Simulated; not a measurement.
The gradient vanishes at this geometry of CH3ClSi (point group Cs).

```xyz
6

Si    -0.5790     0.0800     0.3984
Cl    -2.2468     0.9035    -0.4559
C      0.8852    -0.1842    -0.4312
H      1.0434     0.0656    -1.4793
H     -0.8279    -0.2479     1.8227
H      1.7255    -0.6298     0.1041
```
Charge 0, spin multiplicity 1.

Is this stationary point a minimum or a saddle point for PBE/def2-TZVP, restricted? Give the evidence from the Hessian.

Minimum. Vibrational wavenumbers (cm⁻¹): 210, 303, 524, 567, 632, 692, 833, 982, 1319, 2230, 3089, 3189. Another start of this set ends 10.8 kcal/mol lower at this level (C[Si]Cl; Cs).
